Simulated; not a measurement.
Md0.6+, 100.4 electrons, occupied as [Rn] 5f13 7s(up 1, down 0.4) (fractional occupations, a model configuration). Calculated with a radial shooting solver on a logarithmic mesh with Libxc functionals: scalar-relativistic Kohn-Sham, PBE, spin-polarised, spherical densities, finite nucleus; open shells are filled with parallel spins first (spin-orbit coupling, left out, can overturn this in heavy ions); Fermi nuclear charge, rms radius 5.89 fm (estimated from 0.836 A^(1/3) + 0.57 fm).

Normalised radial functions P(r) = r R(r), r in bohr:

r,6p up,7s down
0.0006833,0.0017,0.0219
0.000941,0.0029,0.0264
0.001296,0.0047,0.0312
0.001785,0.0077,0.0363
0.002458,0.0126,0.0408
0.003384,0.0205,0.0439
0.004661,0.0327,0.0440
0.006367,0.0506,0.0391
0.008768,0.0767,0.0267
0.01208,0.1105,0.0052
0.01663,0.1474,-0.0239
0.0229,0.1734,-0.0527
0.03154,0.1621,-0.0648
0.04343,0.0827,-0.0408
0.05981,-0.0681,0.0223
0.08237,-0.2152,0.0839
0.1134,-0.2028,0.0679
0.1562,0.0506,-0.0456
0.2151,0.3163,-0.1245
0.2962,0.1840,-0.0150
0.408,-0.3003,0.1606
0.5618,-0.4567,0.0966
0.7737,0.0797,-0.1755
1.057,0.7356,-0.2673
1.456,0.9260,-0.0156
2.005,0.6508,0.3674
2.76,0.2900,0.5886
3.802,0.0799,0.5431
5.235,0.0119,0.3239
7.21,0.0008,0.1194
9.928,0.0000,0.0237

6p up: eigenvalue -29.502 eV, 4 radial nodes at r = 0.0524, 0.149, 0.337, 0.747 bohr, <r> = 1.58 bohr, 90 % of the charge inside 2.31 bohr. 7s down: eigenvalue -7.084 eV, 6 radial nodes at r = 0.0128, 0.0542, 0.140, 0.304, 0.634, 1.48 bohr, <r> = 3.59 bohr, 90 % of the charge inside 5.29 bohr.

The run behind this took 0.4 s of wall time on one thread (processor not recorded).
